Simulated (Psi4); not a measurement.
The aim was a calculation of CBrF2, charge +1, singlet, at a GFN2-xTB geometry (a state made from the parent by changing its charge) with Psi4 1.11 with M06-2X/def2-SVP.

Psi4 was given this input:
```
memory 2 GB

molecule {
1 1
F    -1.55699791   -1.01206517    0.07374414
C    -0.85015423    0.02709998    0.00640006
F    -1.49079797    1.10534875   -0.09839782
Br    0.92945966   -0.02863292    0.00524237
}

set {
  basis def2-svp
  basis_set df
}

energy('m06-2x')
print_variables()
```

What the program printed (banner, timings and long lists left out):

```
Error: option BASIS_SET is not contained in the list of available options.

Error: option BASIS_SET is not contained in the list of available options.

Did you mean?

Did you mean?

Traceback (most recent call last):
  File "psi4", line 375, in <module>
  File "<string>", line 24, in <module>

RuntimeError:
Fatal Error: BASIS_SET is not a valid option.
The most recent 5 function calls were:

psi::PsiException::PsiException(std::__cxx11::basic_string<char, std::char_traits<char>, std::allocator<char> >, char const*, int)

Printing out the relevant lines from the Psithon --> Python processed input file:
    F    -1.49079797    1.10534875   -0.09839782
    Br    0.92945966   -0.02863292    0.00524237
    """)
    core.IO.set_default_namespace("")
    core.set_global_option("BASIS", "def2-svp")
--> core.set_global_option("BASIS_SET", "df")
    energy('m06-2x')
    print_variables()

!----------------------------------------------------------------------------------!
!                                                                                  !
! Fatal Error: BASIS_SET is not a valid option.                                    !
! The most recent 5 function calls were:                                           !
! psi::PsiException::PsiException(std::__cxx11::basic_string<char,                 !
!     std::char_traits<char>, std::allocator<char> >, char const*, int)            !
!                                                                                  !
!----------------------------------------------------------------------------------!
```

Problem. What went wrong, and how is it mended?

Solution. An option was typed that Psi4 doesn't have. The program stops before any SCF cycle: `Fatal Error: BASIS_SET is not a valid option.`. Mend: drop it, or use the name from the manual with a value that fits.
```diff
   basis def2-svp
-  basis_set df
 }
```
The mended run converges to -2811.02541 Eh.
